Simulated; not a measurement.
A made-up structure of C2H6BO (charge +1), singlet:

```
10
angstrom
C -0.9580 1.3493 0.3011
O -0.1399 0.7441 0.1675
B 0.8166 0.0571 0.0159
C 0.2956 -1.2514 -0.2782
H -1.3133 1.8368 -0.6477
H -1.3139 1.3892 1.3661
H 1.9524 0.6374 0.1456
H -0.8099 -1.5865 -0.3357
H 0.7503 -1.7967 0.5478
H 0.7201 -1.3793 -1.2826
```

It is relaxed with PBE-D4/def2-SVP and then PBE0-D4/def2-TZVP. Atoms count as bonded within 1.22 times the sum of their covalent radii (H–H: 0.88 Å). The end point is not checked to be a true minimum.

(1) Does its bonding change? (A judgement: the text doesn't fix the answer.)

## Answers

(1) Computed: No: no bond forms or breaks.

Where it ends: The first stage lowers the energy by 5.27 eV in 10 steps. It ends as C₂H₆BO ([CH2][O][BH][CH3]), total charge +1:
```xyz
10
angstrom
C -1.1447 1.6852 0.3785
O -0.2427 0.8815 0.1980
B 0.8088 -0.0346 -0.0090
C 0.4689 -1.4889 -0.3328
H -1.5392 2.2424 -0.4751
H -1.5351 1.8280 1.3895
H 1.8639 0.4976 0.1068
H -0.5906 -1.7365 -0.3811
H 0.9616 -2.1282 0.4107
H 0.9490 -1.7465 -1.2855
```

Labels in which every atom is bracketed show which atoms are joined, not bond orders.

For scale, one of the runs: PBE0-D4/def2-TZVP relaxation, 160 basis functions, launched by `dft run in.yaml --threads 2 --pin off --events-out ev --progress --plain --max-ram 4352MiB`. The run took about 65 s on 2 CPU threads of an Intel Xeon (shared host).
